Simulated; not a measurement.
Species: Be3+. Configuration: 1s0.75 2s0.25 (fractional occupations, a model configuration). Method: scalar-relativistic Kohn-Sham, PBE, spin-polarised, spherical densities, finite nucleus; open shells are filled with parallel spins first; Fermi nuclear charge, rms radius 2.519 fm; computed with a radial shooting solver on a logarithmic mesh with Libxc functionals.

Normalised radial functions P(r) = r R(r), r in bohr:

```
   r/bohr * 1s up, o 2s up, + 2p up (the largest magnitude, 1.47, reaches the edge; | marks zero, & curves that meet)
  0.02986                             +  o    *
  0.03983                             +  o      *
  0.05312                             +   o        *
  0.07085                             +    o          *
   0.0945                             |+    o            *
    0.126                             |+     o               *
   0.1681                             | +     o                *
   0.2242                             |  +    o                  *
   0.3015                             |    +o                    *
   0.4021                             |  o    +               *
   0.5363                            o|          +      *
   0.7153                      o      |           *+
    0.954                 o           |     *        +
    1.272              o              | *            +
    1.697               o             |*          +
    2.263                   o         *       +
    3.019                        o    *   +
    4.026                            o*+
     5.37                             &
```

1s up: eigenvalue -200.95 eV, 0 radial nodes, <r> = 0.373 bohr, 90 % of the charge inside 0.663 bohr. 2s up: eigenvalue -43.182 eV, 1 radial node at r = 0.502 bohr, <r> = 1.59 bohr, 90 % of the charge inside 2.43 bohr. 2p up (empty): eigenvalue -41.194 eV, 0 radial nodes, <r> = 1.37 bohr, 90 % of the charge inside 2.21 bohr.

Cost: the run behind this needed 0.07 s on one thread (processor not recorded).
